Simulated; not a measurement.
Initial-state core-level shifts of the bohrium ion Bh2+ when its valence configuration changes from [Rn] 5f14 6d4 7s1. All-electron calculation, scalar-relativistic Kohn-Sham, LDA (Slater exchange, Perdew-Wang correlation), spin-polarised, spherical densities, finite nucleus; open shells are filled with parallel spins first (spin-orbit coupling, left out, can overturn this in heavy ions); Fermi nuclear charge, rms radius 5.97 fm (estimated from 0.836 A^(1/3) + 0.57 fm). Program: a radial shooting solver on a logarithmic mesh with Libxc functionals. Shifts are changes of the shell-averaged eigenvalues in eV (positive: less bound); the change of the density at the nucleus, which sets a Mossbauer isomer shift, is in e/bohr^3, on a base of 2.554e+07.

valence                    2s       3p       4f       5p  density at nucleus
5f13.5 6d4 7s1 7p0.5   -5.945   -6.234   -6.148   -5.770                +295
5f13 6d4 7s1 7p1      -12.000  -12.587  -12.404  -11.613                +602
5f13 6d4.5 7s1 7p0.5   -9.894  -10.502  -10.328   -9.549                +546
5f13 6d4 7s2          -10.191  -10.777  -10.590   -9.802               +1712
5f14 6d4 7p1           -1.947   -1.948   -1.952   -1.947               -1135
5f14 6d3 7s1 7p1       -4.086   -4.048   -4.033   -4.021                 +99
5f14 6d3 7s2           -2.251   -2.215   -2.195   -2.185               +1172
5f13.5 6d5 7p0.5       -3.800   -4.125   -4.058   -3.688                -935
5f13.5 6d3 7s1 7p1.5  -10.116  -10.362  -10.257   -9.859                +406

Cost: 10 timed runs behind this took 0.33 to 0.35 s of wall time each (median 0.34 s), on one thread (processor not recorded).
